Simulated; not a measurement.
Born–Oppenheimer molecular dynamics of H₇N₃Si (11 atoms, charge 0, multiplicity 1). It goes on from the last frame of an earlier run, with new velocities.

Computed with RKS BHLYP/STO-3G.

* ensemble: NVT, Langevin thermostat
* time step: 0.5 fs
* steps asked: 166
* set temperature: 500 K
* friction: 0.05 /fs
* temperature schedule: 41 steps to 500 K, then 125 steps to 1000 K
* seed: 289911

Frames 5 fs apart, positions in Å, forces in eV/Å.

Velocities at 5 fs (Å/ps):

```
Si -2.99 0.40 -5.04
N -0.81 8.60 2.29
H 25.92 31.75 54.63
H -9.10 -13.70 -4.11
H -16.79 -13.13 -13.87
N 8.18 -2.39 -3.25
H 31.88 32.33 0.43
H -27.54 26.45 -5.77
N 1.07 -1.07 -1.03
H 16.34 -29.11 7.97
H 11.32 -32.23 -26.47
```

```xyz
11
Properties=species:S:1:pos:R:3:forces:R:3 time_fs=5 energy_less_start_eV=-0.191 T=568
Si -0.079 -0.107 -0.047 -0.59 2.21 -2.23
N -0.081 -0.019 1.631 2.56 0.70 4.20
H 0.437 0.888 1.869 -1.10 -0.99 0.02
H 0.568 -0.737 2.119 -1.46 0.94 -1.11
H 1.251 -0.143 -0.570 0.03 -0.27 -0.51
N -0.754 1.469 -0.541 0.89 -0.83 0.07
H -0.419 1.923 -1.414 -0.11 -0.52 0.36
H -1.769 1.615 -0.485 -0.07 -0.17 0.04
N -0.957 -1.479 -0.454 -0.15 2.13 0.67
H -1.790 -1.728 0.058 -0.28 -0.76 -0.09
H -0.502 -2.120 -1.034 0.26 -2.44 -1.42
11
Properties=species:S:1:pos:R:3:forces:R:3 time_fs=10 energy_less_start_eV=-0.482 T=607
Si -0.097 -0.098 -0.083 0.16 1.72 1.19
N -0.071 0.026 1.681 -1.09 -0.53 -1.56
H 0.382 0.855 2.032 0.48 1.34 0.31
H 0.422 -0.743 2.108 0.56 -1.17 0.67
H 1.208 -0.237 -0.674 -0.10 0.04 -0.15
N -0.724 1.459 -0.561 -1.19 -1.81 1.79
H -0.320 1.965 -1.307 0.85 0.96 -1.79
H -1.742 1.645 -0.512 0.62 -0.13 -0.01
N -0.958 -1.492 -0.480 -1.20 -2.53 -0.39
H -1.754 -1.931 0.046 0.97 1.18 -0.33
H -0.525 -2.265 -1.026 -0.08 0.94 0.28
11
Properties=species:S:1:pos:R:3:forces:R:3 time_fs=15 energy_less_start_eV=-0.331 T=398
Si -0.092 -0.081 -0.107 -0.11 -0.35 2.82
N -0.060 0.061 1.711 0.28 -0.01 -1.13
H 0.396 0.933 2.130 -0.51 -1.59 -0.84
H 0.297 -0.798 2.197 0.03 0.90 -0.19
H 1.178 -0.305 -0.720 0.28 0.26 -0.15
N -0.702 1.444 -0.566 -0.05 0.52 -0.82
H -0.184 2.050 -1.235 -0.69 -0.58 0.40
H -1.719 1.625 -0.578 0.58 0.08 -0.08
N -0.960 -1.514 -0.528 0.27 -0.47 -0.50
H -1.722 -1.984 -0.045 -0.55 0.76 0.72
H -0.452 -2.292 -0.965 0.47 0.49 -0.24
11
Properties=species:S:1:pos:R:3:forces:R:3 time_fs=20 energy_less_start_eV=-0.114 T=457
Si -0.081 -0.051 -0.081 -0.44 -2.74 2.31
N -0.075 0.081 1.727 -1.40 -2.25 -3.70
H 0.311 0.896 2.127 1.04 1.92 0.99
H 0.138 -0.747 2.281 0.33 -0.28 0.30
H 1.169 -0.305 -0.734 0.35 0.43 0.18
N -0.687 1.432 -0.561 1.97 0.85 -0.81
H -0.139 2.082 -1.142 -0.44 -0.37 0.16
H -1.656 1.592 -0.624 -2.11 0.60 -0.13
N -0.950 -1.537 -0.581 0.71 3.34 0.77
H -1.776 -1.851 -0.047 0.73 -0.67 -0.43
H -0.305 -2.210 -1.003 -0.74 -0.83 0.36
11
Properties=species:S:1:pos:R:3:forces:R:3 time_fs=25 energy_less_start_eV=-0.086 T=396
Si -0.074 -0.044 -0.022 0.34 -3.34 -0.30
N -0.105 0.089 1.715 0.53 -0.72 1.04
H 0.276 0.978 2.145 -0.50 -1.41 -0.51
H 0.078 -0.758 2.345 -0.10 1.75 -1.21
H 1.191 -0.333 -0.680 0.00 0.66 0.56
N -0.671 1.417 -0.563 -4.64 1.21 -0.49
H -0.184 2.102 -1.101 1.06 0.64 -0.82
H -1.737 1.592 -0.718 2.98 -0.70 0.70
N -0.924 -1.517 -0.598 1.14 1.70 0.41
H -1.793 -1.804 -0.122 0.42 -0.58 -0.19
H -0.301 -2.300 -0.933 -1.23 0.79 0.81
11
Properties=species:S:1:pos:R:3:forces:R:3 time_fs=30 energy_less_start_eV=-0.304 T=484
Si -0.057 -0.051 0.019 0.67 -0.63 -2.04
N -0.125 0.071 1.700 -0.38 0.17 -0.22
H 0.234 0.935 2.089 0.09 0.27 0.67
H -0.041 -0.724 2.315 0.25 -0.45 0.62
H 1.299 -0.269 -0.556 -0.98 0.51 0.61
N -0.682 1.443 -0.573 2.68 0.74 -0.57
H -0.131 2.154 -1.121 -0.52 -1.42 0.79
H -1.645 1.613 -0.731 -1.95 0.06 -0.09
N -0.867 -1.474 -0.581 -0.77 -0.14 0.28
H -1.725 -1.902 -0.207 -0.42 1.11 0.40
H -0.315 -2.308 -0.736 1.31 -0.23 -0.43
11
Properties=species:S:1:pos:R:3:forces:R:3 time_fs=35 energy_less_start_eV=-0.215 T=449
Si -0.043 -0.068 0.036 -2.04 2.93 -1.89
N -0.116 0.052 1.680 -0.22 0.72 2.55
H 0.119 0.947 2.119 -0.14 -0.06 -0.08
H -0.101 -0.677 2.386 -0.03 -0.46 -0.09
H 1.273 -0.105 -0.383 1.54 -0.26 -0.84
N -0.700 1.476 -0.597 -0.50 -3.48 2.41
H -0.115 2.058 -1.145 0.55 1.18 -1.33
H -1.721 1.595 -0.697 0.76 0.29 -0.31
N -0.824 -1.449 -0.574 -0.58 -1.60 -0.17
H -1.778 -1.792 -0.305 1.05 0.74 -0.05
H -0.191 -2.265 -0.603 -0.38 0.00 -0.18
11
Properties=species:S:1:pos:R:3:forces:R:3 time_fs=40 energy_less_start_eV=-0.154 T=570
Si -0.055 -0.062 0.029 2.67 3.76 -1.97
N -0.104 0.030 1.681 -0.68 0.51 1.52
H -0.068 0.944 2.121 0.01 0.08 0.35
H -0.124 -0.729 2.344 -0.03 -0.38 0.34
H 1.387 -0.003 -0.329 -1.23 -0.42 -0.32
N -0.706 1.465 -0.591 -1.04 -1.26 0.88
H -0.197 2.070 -1.251 -0.31 -0.44 0.07
H -1.753 1.577 -0.655 1.56 0.08 -0.20
N -0.786 -1.447 -0.559 1.51 -0.53 -1.00
H -1.739 -1.539 -0.272 -1.30 -1.23 0.35
H -0.177 -2.279 -0.477 -1.17 -0.16 -0.03
11
Properties=species:S:1:pos:R:3:forces:R:3 time_fs=45 energy_less_start_eV=-0.253 T=583
Si -0.049 -0.028 -0.009 1.60 1.31 1.93
N -0.100 0.022 1.711 -0.51 -1.24 -0.36
H -0.131 0.904 2.197 -0.05 0.46 0.65
H -0.169 -0.817 2.318 0.02 0.95 -0.44
H 1.307 -0.015 -0.350 0.99 -0.15 -0.82
N -0.674 1.455 -0.580 -0.28 1.00 -0.99
H -0.243 1.963 -1.371 0.64 -0.59 0.41
H -1.664 1.587 -0.769 -0.87 -0.35 0.51
N -0.770 -1.448 -0.552 -4.17 -1.32 0.29
H -1.767 -1.494 -0.122 1.85 -0.04 -1.22
H -0.394 -2.374 -0.330 0.77 -0.05 0.03
11
Properties=species:S:1:pos:R:3:forces:R:3 time_fs=50 energy_less_start_eV=-0.239 T=466
Si -0.022 0.014 -0.018 3.56 -1.85 2.10
N -0.077 0.032 1.722 -0.27 1.02 0.21
H -0.236 0.872 2.329 0.20 -0.96 -1.05
H -0.199 -0.826 2.266 0.02 -0.01 -0.07
H 1.402 -0.156 -0.512 -1.72 0.58 0.53
N -0.655 1.476 -0.577 -1.09 0.85 -0.97
H -0.173 1.714 -1.457 -0.36 0.48 -0.24
H -1.687 1.480 -0.765 0.83 0.13 0.08
N -0.787 -1.439 -0.550 -1.17 -2.69 0.52
H -1.745 -1.480 -0.152 -0.38 0.29 -0.36
H -0.441 -2.401 -0.204 0.38 2.15 -0.73
11
Properties=species:S:1:pos:R:3:forces:R:3 time_fs=55 energy_less_start_eV=-0.282 T=523
Si 0.015 0.022 -0.011 0.21 -1.84 0.63
N -0.059 0.041 1.716 0.29 0.01 -0.76
H -0.215 0.799 2.369 0.06 0.86 -0.35
H -0.249 -0.815 2.207 -0.10 -1.10 0.31
H 1.293 -0.144 -0.642 0.32 0.24 0.50
N -0.626 1.485 -0.608 0.09 0.43 -0.15
H -0.227 1.660 -1.538 -0.17 0.39 -0.41
H -1.641 1.432 -0.722 -0.66 0.34 -0.17
N -0.819 -1.460 -0.549 0.30 3.73 -0.76
H -1.801 -1.404 -0.247 -0.10 -1.33 0.43
H -0.284 -2.250 -0.235 -0.26 -1.73 0.74
11
Properties=species:S:1:pos:R:3:forces:R:3 time_fs=60 energy_less_start_eV=-0.088 T=553
Si 0.035 0.011 0.003 -2.42 -0.08 -2.10
N -0.060 0.029 1.676 -0.01 -1.26 1.26
H -0.205 0.811 2.322 0.08 -0.13 -0.35
H -0.382 -0.882 2.057 0.22 0.94 0.33
H 1.208 0.013 -0.743 1.74 -0.56 0.21
N -0.612 1.477 -0.634 -2.28 0.63 -0.32
H -0.250 1.791 -1.560 -0.20 -0.43 0.53
H -1.678 1.499 -0.696 1.69 0.22 0.07
N -0.819 -1.470 -0.538 0.81 0.96 0.23
H -1.847 -1.634 -0.347 1.60 0.03 0.35
H -0.205 -2.258 -0.233 -1.23 -0.32 -0.22
```

Of the whole run (83 fs, mean temperature of the second half 648 K): The schedule's set-point averaged 834 K over the second half and the system 648 K, so it lags behind the ramp. A run of 0.083 ps of so small a system gives no equilibrium averages. Limits of this set-up: minimal basis.

Time of the run: 5 min on 1 thread of Arm Neoverse V1, with other jobs on the host, peak memory 0.081 GiB.
